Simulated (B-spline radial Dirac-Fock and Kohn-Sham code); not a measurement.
## Form factor and incoherent scattering function of Bk

System: neutral berkelium in the configuration [Rn] 5f9 6d2 (an excited configuration).

The run's input, task.json:

```json
{"items": [{
  "Z": 97,
  "q": 0,
  "cfg": [[1, 0, 2], [2, 0, 2], [2, 1, 6], [3, 0, 2], [3, 1, 6], [3, 2, 10], [4, 0, 2], [4, 1, 6], [4, 2, 10], [4, 3, 14], [5, 0, 2], [5, 1, 6], [5, 2, 10], [5, 3, 9], [6, 0, 2], [6, 1, 6], [6, 2, 2]],
  "A": 247,
  "rrms": 5.8153,
  "do": ["scatter"],
  "s": [0.0, 0.04, 0.05, 0.06, 0.08, 0.09, 0.11, 0.14, 0.17, 0.22, 0.27, 0.33, 0.4, 0.5, 0.61, 0.76, 0.93, 1.15, 1.41, 1.74, 2.15, 2.65, 3.26],
  "pz": [0, 0.1, 0.2, 0.3, 0.4, 0.5, 0.6, 0.8, 1.0, 1.2, 1.4, 1.6, 1.8, 2.0, 2.5, 3.0, 4.0, 5.0, 7.0, 10.0, 15.0, 20.0, 30.0, 40.0, 60.0, 100.0],
  "hv_scatter": [1000, 5000, 8047.8, 10000, 20000, 50000, 200000, 1000000]
}]}
```

Launch: `python xray_run.py task.json out`

Model: configuration-average Dirac-Fock orbitals. Program: a radial finite-basis atomic code. f₀ is the Fourier transform of the spherical electron density, S the Waller-Hartree incoherent function, and s = sin θ/λ. The electron scattering factor follows from the Mott-Bethe formula f_e = 0.023934 Å⁻¹·(Z − f₀)/s².

```
s (Å⁻¹)      f₀       S  f_e (Å)
      0  97.000   0.000        –
   0.04  95.862   1.530   17.025
   0.05  95.298   2.182   16.291
   0.06  94.664   2.859   15.529
   0.08  93.241   4.227   14.057
   0.09  92.470   4.914   13.384
   0.11  90.834   6.297   12.197
   0.14  88.185   8.380   10.764
   0.17  85.368  10.410    9.633
   0.22  80.516  13.557    8.151
   0.27  75.754  16.442    6.975
   0.33  70.448  19.692    5.836
    0.4  64.975  23.225    4.790
    0.5  58.400  27.749    3.695
   0.61  52.459  32.188    2.865
   0.76  45.883  37.633    2.118
   0.93  39.968  43.093    1.578
   1.15  33.976  49.164    1.141
   1.41  28.344  54.778    0.827
   1.74  22.677  60.097    0.588
   2.15  17.791  65.456    0.410
   2.65  14.456  71.010    0.281
   3.26  12.116  76.361    0.191
```

f₀ starts at the number of electrons, 97, and has fallen to half at s ≈ 0.70 Å⁻¹. The sum of ⟨r²⟩ over the electrons is 105.8 bohr². It fixes the forward electron scattering factor, f_e(0) = (a₀/3)Σ⟨r²⟩ = 18.663 Å.

Values without a named source are computed, but for edge energies of neutral atoms, which are taken from tables.
